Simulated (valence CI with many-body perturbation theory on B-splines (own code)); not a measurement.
Rf⁵³⁺: fill in the table

Calculated by relativistic CI+MBPT: five valence electrons over a frozen Dirac-Fock core [Kr] 4d10, a basis of 7 s, 7 p, 7 d, 7 f, 4 g, 2 h functions for each j, with the one-electron correlation potential Σ1, the two-electron term Σ2, the three-electron term Σ3, Breit, model QED; selected CI, second order for the rest, scaled by the run's own slope (own B-spline code, finite nucleus).

No measured spectrum was set against this ion. As an estimate, large intervals hold to a few tenths of a per cent, small ones and those within an open d or f shell to about a per cent. Among the levels kept, up to 910 cm⁻¹ of a level comes from second order outside the variational space, and about a tenth of that is noise between levels of different J, which matters for small intervals. Only levels of the ground parity were solved; by the run's estimate the other parity begins above the list, which can be wrong where configurations are misplaced. The start configuration was taken from a lighter ion of the sequence.

| Level | E (cm⁻¹) |
| --- | --- |
| (4f5/2^5) J=5/2 | 0 |
| (4f5/2^4 4f7/2) J=7/2 [a] | 191180 |
| (4f5/2^4 4f7/2) J=5/2 [a] | ? |
| (4f5/2^4 4f7/2) J=3/2 [a] | ? |
| (4f5/2^4 4f7/2) J=1/2 | 230000 |
| (4f5/2^4 4f7/2) J=15/2 | 236820 |
| (4f5/2^4 4f7/2) J=9/2 [a] | 245150 |
| (4f5/2^4 4f7/2) J=11/2 [a] | 258100 |
| (4f5/2^4 4f7/2) J=13/2 | 264050 |
| (4f5/2^4 4f7/2) J=7/2 [b] | ? |
| (4f5/2^4 4f7/2) J=9/2 [b] | 303640 |
| (4f5/2^4 4f7/2) J=5/2 [b] | 321500 |
| (4f5/2^4 4f7/2) J=11/2 [b] | 333220 |
| (4f5/2^4 4f7/2) J=3/2 [b] | ? |
| (4f5/2^3 4f7/2^2) J=9/2 [a] | 414760 |
| (4f5/2^3 4f7/2^2) J=5/2 [a] | 424640 |
| (4f5/2^3 4f7/2^2) J=15/2 [a] | 433250 |
| (4f5/2^3 4f7/2^2) J=7/2 [a] | 436650 |
| (4f5/2^3 4f7/2^2) J=3/2 [a] | ? |
| (4f5/2^3 4f7/2^2) J=11/2 [a] | ? |

Levels are named by their leading jj configuration (3d3/2^4 stands for four electrons in 3d with j = 3/2), which in mixed levels can hold well under half, so a name can repeat and another be missing. Letters in brackets count levels of one name in rising energy.

**Question.** The levels stand in rising order. What does the calculation give for the missing energies?

**Answer.** (4f5/2^4 4f7/2) J=5/2 [a] 204050; (4f5/2^4 4f7/2) J=3/2 [a] 212000; (4f5/2^4 4f7/2) J=7/2 [b] 279510; (4f5/2^4 4f7/2) J=3/2 [b] 342880; (4f5/2^3 4f7/2^2) J=3/2 [a] 437090; (4f5/2^3 4f7/2^2) J=11/2 [a] 438100.

Time and hardware: the calculation behind this took 5.7 min of wall time on one thread of Intel Xeon at 2.3 GHz. The host was shared with other jobs.
